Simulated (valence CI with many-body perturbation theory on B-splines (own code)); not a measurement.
## Level structure of Fr LXXXI

Calculated by valence CI with perturbative core correlation (CI+MBPT): five valence electrons over a frozen Dirac-Fock core [He], radial functions for each j: 11 s, 11 p, 10 d, 8 f, 5 g, 2 h, with the one-electron correlation potential Σ1 (screened to all orders), the two-electron term Σ2, the three-electron term Σ3, Breit, model QED; selected single and double excitations, second order for the rest, scaled by the run's own slope (own B-spline code, finite nucleus).

The last digits are not significant, and no measured levels were compared; by estimate large intervals hold to a few tenths of a per cent, small ones and those within an open d or f shell to about a per cent. Among the levels kept, up to 7900 cm⁻¹ of a level comes from second order outside the variational space, and about a tenth of that is noise between levels of different J, which matters for small intervals.

Levels 46 to 90 of 210, with energies above the lowest level, (2s^2 2p1/2^2 2p3/2) J=3/2. "Leading %" is the weight of the configuration and term that name the level; weights of strongly mixed levels are sums over their largest components and can fall short. In the jj column 3d3/2^4 stands for four electrons in 3d with j = 3/2. Lifetimes count E1, E2, E3, M1 and M2 decay at the calculated energies, and are blank where another channel may lead or the interval is too uncertain; long ones can be off by a factor of two.

```
No.  Configuration  Term    J  E (× 10³ cm⁻¹)  Leading %     Second component  Lifetime      g                      Leading jj
 46     2s2.2p2.3d    4D  1/2          131590         78   15 % 2s2.2p2.3d 2P   1.67 fs  0.265  2s^2 2p1/2 2p3/2 3d3/2 (100 %)
 47     2s2.2p2.3d    2G  7/2          131660         57   25 % 2s2.2p2.3d 2F   9.13 fs  0.979  2s^2 2p1/2 2p3/2 3d3/2 (100 %)
 48     2s2.2p2.3d    2D  5/2          131800         38   31 % 2s2.2p2.3d 2F    257 as  1.101   2s^2 2p1/2 2p3/2 3d3/2 (99 %)
 49     2s2.2p2.3d    2D  3/2          131850         47   18 % 2s2.2p2.3d 2P    252 as  1.085  2s^2 2p1/2 2p3/2 3d3/2 (100 %)
 50     2s2.2p2.3d    2P  1/2          131950         40   30 % 2s2.2p2.3d 4P    240 as  1.532  2s^2 2p1/2 2p3/2 3d3/2 (100 %)
 51     2s2.2p2.3d    4D  7/2          133180         46   37 % 2s2.2p2.3d 4F   21.5 fs  1.290   2s^2 2p1/2 2p3/2 3d5/2 (96 %)
 52     2s2.2p2.3d    2G  9/2          133350         66   34 % 2s2.2p2.3d 4F   1.67 ps  1.151  2s^2 2p1/2 2p3/2 3d5/2 (100 %)
 53     2s2.2p2.3d    2P  3/2          133360         43   23 % 2s2.2p2.3d 4P    468 as  1.309   2s^2 2p1/2 2p3/2 3d5/2 (98 %)
 54     2s2.2p2.3d    2F  5/2          133390         44   18 % 2s2.2p2.3d 4P    371 as  1.114  2s^2 2p1/2 2p3/2 3d5/2 (100 %)
 55     2s2.2p2.3d    2D  5/2          133520         54   30 % 2s2.2p2.3d 4P    242 as  1.255   2s^2 2p1/2 2p3/2 3d5/2 (97 %)
 56     2s2.2p2.3d    2F  7/2          133590         68   15 % 2s2.2p2.3d 4F    221 as  1.124   2s^2 2p1/2 2p3/2 3d5/2 (96 %)
 57     2s2.2p2.3d    2D  3/2          133680         56   26 % 2s2.2p2.3d 2P    326 as  0.962   2s^2 2p1/2 2p3/2 3d5/2 (96 %)
 58     2s2.2p2.3d    2P  1/2          133720         55   38 % 2s2.2p2.3d 2S    310 as  1.249   2s^2 2p1/2 2p3/2 3d5/2 (99 %)
 59      2s.2p3.3p    4D  7/2          133790         47    23 % 2s.2p3.3p 6P   6.30 fs  1.386   2s 2p1/2^2 2p3/2 3p3/2 (93 %)
 60      2s.2p3.3p    2P  3/2          133880         31    27 % 2s.2p3.3p 4P   1.49 fs  1.453   2s 2p1/2^2 2p3/2 3p3/2 (95 %)
 61      2s.2p3.3p    4P  5/2          134060         37    21 % 2s.2p3.3p 2D   1.69 fs  1.380   2s 2p1/2^2 2p3/2 3p3/2 (98 %)
 62      2s.2p3.3p    2P  1/2          134110         41    22 % 2s.2p3.3p 4P   1.10 fs  1.349  2s 2p1/2^2 2p3/2 3p3/2 (100 %)
 63      2s.2p3.3p    2D  5/2          134740         34    21 % 2s.2p3.3p 4P   2.01 fs  1.249   2s 2p1/2^2 2p3/2 3p3/2 (99 %)
 64      2s.2p3.3d   4D°  5/2          134770         30   16 % 2s.2p3.3d 6D°   3.03 fs  1.211  2s 2p1/2^2 2p3/2 3d3/2 (100 %)
 65      2s.2p3.3d   4D°  3/2          134830         30   21 % 2s.2p3.3d 6D°   1.48 fs  1.306  2s 2p1/2^2 2p3/2 3d3/2 (100 %)
 66      2s.2p3.3d   2F°  7/2          134850         27   22 % 2s.2p3.3d 4F°   9.09 fs  1.183   2s 2p1/2^2 2p3/2 3d3/2 (99 %)
 67      2s.2p3.3d   4P°  1/2          134890         47   24 % 2s.2p3.3d 6D°   3.18 fs  2.141  2s 2p1/2^2 2p3/2 3d3/2 (100 %)
 68      2s.2p3.3p    2P  3/2          134920         38    12 % 2s.2p3.3p 4D   2.30 fs  1.216   2s 2p1/2^2 2p3/2 3p3/2 (99 %)
 69      2s.2p3.3p    4P  1/2          134970         37    27 % 2s.2p3.3p 2P   8.96 fs  1.721   2s 2p1/2^2 2p3/2 3p3/2 (99 %)
 70      2s.2p3.3d   2D°  3/2          135670         39   22 % 2s.2p3.3d 4F°   2.18 fs  0.891   2s 2p1/2^2 2p3/2 3d3/2 (98 %)
 71      2s.2p3.3d   2F°  5/2          135710         38   21 % 2s.2p3.3d 4G°   4.19 fs  0.913  2s 2p1/2^2 2p3/2 3d3/2 (100 %)
 72      2s.2p3.3d   4D°  1/2          135810         45   32 % 2s.2p3.3d 2P°   1.55 fs  0.596  2s 2p1/2^2 2p3/2 3d3/2 (100 %)
 73      2s.2p3.3d   4F°  9/2          136420         52   24 % 2s.2p3.3d 6D°   1.78 ps  1.306  2s 2p1/2^2 2p3/2 3d5/2 (100 %)
 74      2s.2p3.3d   4D°  5/2          136660         29   20 % 2s.2p3.3d 2D°    394 as  1.306  2s 2p1/2^2 2p3/2 3d5/2 (100 %)
 75      2s.2p3.3d   4D°  7/2          136710         41   19 % 2s.2p3.3d 2F°    254 as  1.278   2s 2p1/2^2 2p3/2 3d5/2 (99 %)
 76      2s.2p3.3d   2D°  3/2          136810         33   20 % 2s.2p3.3d 4D°    388 as  1.169   2s 2p1/2^2 2p3/2 3d5/2 (98 %)
 77      2s.2p3.3d   2P°  1/2          136980         51   24 % 2s.2p3.3d 4D°    324 as  0.775  2s 2p1/2^2 2p3/2 3d5/2 (100 %)
 78      2s.2p3.3d   2F°  7/2          137440         36   21 % 2s.2p3.3d 4D°   1.12 fs  1.163  2s 2p1/2^2 2p3/2 3d5/2 (100 %)
 79      2s.2p3.3d   2D°  5/2          137590         41   11 % 2s.2p3.3d 4D°    238 as  1.137  2s 2p1/2^2 2p3/2 3d5/2 (100 %)
 80      2s.2p3.3d   2P°  3/2          137620         33   16 % 2s.2p3.3d 2D°    348 as  1.254  2s 2p1/2^2 2p3/2 3d5/2 (100 %)
 81     2s2.2p2.4s    4P  1/2          139810         45   32 % 2s2.2p2.4s 2S   2.88 fs  1.988         2s^2 2p1/2^2 4s (100 %)
 82     2s2.2p2.4p   2P°  1/2          140260         47  38 % 2s2.2p2.4p 4D°   4.59 fs  0.649      2s^2 2p1/2^2 4p1/2 (100 %)
 83     2s2.2p2.4p   2P°  3/2          143260         36  19 % 2s2.2p2.4p 4D°   9.11 fs  1.322      2s^2 2p1/2^2 4p3/2 (100 %)
 84     2s2.2p2.4d    2D  3/2          143600         44   32 % 2s2.2p2.4d 4F   2.30 fs  0.787      2s^2 2p1/2^2 4d3/2 (100 %)
 85     2s2.2p2.4d    2D  5/2          144380         37   18 % 2s2.2p2.4d 4D    771 as  1.189      2s^2 2p1/2^2 4d5/2 (100 %)
 86     2s2.2p2.4f   2F°  5/2          144550         42  29 % 2s2.2p2.4f 4G°   1.55 fs  0.845      2s^2 2p1/2^2 4f5/2 (100 %)
 87     2s2.2p2.4f   2F°  7/2          144890         38  17 % 2s2.2p2.4f 2G°   1.60 fs  1.132      2s^2 2p1/2^2 4f7/2 (100 %)
 88     2s2.2p2.3s    4P  5/2          147110         65   34 % 2s2.2p2.3s 2D   4.55 fs  1.417          2s^2 2p3/2^2 3s (99 %)
 89     2s2.2p2.3s    2P  3/2          147220         55   34 % 2s2.2p2.3s 2D   1.46 fs  1.141          2s^2 2p3/2^2 3s (99 %)
 90     2s2.2p2.3s    2S  1/2          147800         67   21 % 2s2.2p2.3s 4P   2.47 fs  1.971          2s^2 2p3/2^2 3s (99 %)
```

Timing: the run behind this needed 2.3 min on one thread of Arm Neoverse V1. The host was shared with other jobs.
